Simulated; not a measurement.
Reactions of AlH₈NSi₂, SMILES `N[SiH]([AlH2])[SiH3]`.

Computed with an electronic-structure code on PBE0-D4/def2-TZVP structures; ΔE is electronic, products minus reactants. CCSD(T)/CBS adds triple-zeta CCSD(T) − MP2 to the extrapolated MP2 energy (def2 sets, frozen cores). This one scheme is used for every species. DFT in def2-TZVPP. B3LYP here is the variant with VWN-RPA as its local correlation; programs differ in this. Elements past krypton have def2 core potentials. For Ga, Ge, Sn outer-core shells are correlated without core-valence functions, which leaves a few kJ/mol of doubt a bond. Scalar relativity is left out up to krypton. One conformer a species, not always the lowest.

```csv
reaction,CCSD(T)/CBS(def2) (kcal/mol)
`N[SiH]([AlH2])[SiH3]` + HCl → `N[SiH]([SiH3])Cl` + `[AlH3]`,-27.6
`N[SiH]([AlH2])[SiH3]` + `[OH][GaH][CH2][SiH3]` → `[OH][GaH][CH2][AlH2]` + `N[SiH]([SiH3])[SiH3]`,?
`N[SiH]([AlH2])[SiH3]` + CH₃SH → `C[S][AlH2]` + `N[SiH2][SiH3]`,-28.8
`N[SiH]([AlH2])[SiH3]` + `CCN` → `CCN[SiH3]` + `N[SiH2][AlH2]`,-10.9
`N[SiH]([AlH2])[SiH3]` + ethane → `CC[SiH](N)[SiH3]` + `[AlH3]`,1.0
`N[SiH]([AlH2])[SiH3]` + `COCN` → `[AlH2][SiH2][SiH3]` + `COC(N)N`,?
`N[SiH]([AlH2])[SiH3]` + `CCS[SiH3]` → `[AlH2][S][SiH3]` + `CC[SiH](N)[SiH3]`,-42.1
`N[SiH]([AlH2])[SiH3]` + `[NH2][GeH3]` → `[SiH3][NH][GeH3]` + `N[SiH2][AlH2]`,?
`N[SiH]([AlH2])[SiH3]` + `NC(N)(F)F` → `NC(F)(F)N[SiH3]` + `N[SiH2][AlH2]`,-10.8
`N[SiH]([AlH2])[SiH3]` + `[CH3][SnH2][CH3]` → `[CH3][SnH]([CH3])[AlH2]` + `N[SiH2][SiH3]`,-10.4
```

Q: Fill in the missing values. (Best estimate.)

A: the program gave: `N[SiH]([AlH2])[SiH3]` + `[OH][GaH][CH2][SiH3]` → `[OH][GaH][CH2][AlH2]` + `N[SiH]([SiH3])[SiH3]`: -5.0 kcal/mol; `N[SiH]([AlH2])[SiH3]` + `COCN` → `[AlH2][SiH2][SiH3]` + `COC(N)N`: +13.4 kcal/mol; `N[SiH]([AlH2])[SiH3]` + `[NH2][GeH3]` → `[SiH3][NH][GeH3]` + `N[SiH2][AlH2]`: -13.4 kcal/mol.

Largest T1 diagnostic: 0.014, for `[OH][GaH][CH2][AlH2]`.

Wall-clock times of runs on species here (2 to 16 atoms): PBE0-D4/def2-TZVPP single point (26 runs), 0.2 to 10 s each on 2 to 4 threads, plus one NVIDIA H100 GPU for one of the runs; PBE0-D4/def2-TZVP vibrational analysis (18 runs), 1.5 s to 6.6 min each on 2 to 4 threads, plus one NVIDIA H100 GPU for one of the runs. They ran on various AMD EPYC, Arm Neoverse and Intel Xeon processors (where recorded). Some hosts and some GPUs were shared, and the program was a development build.
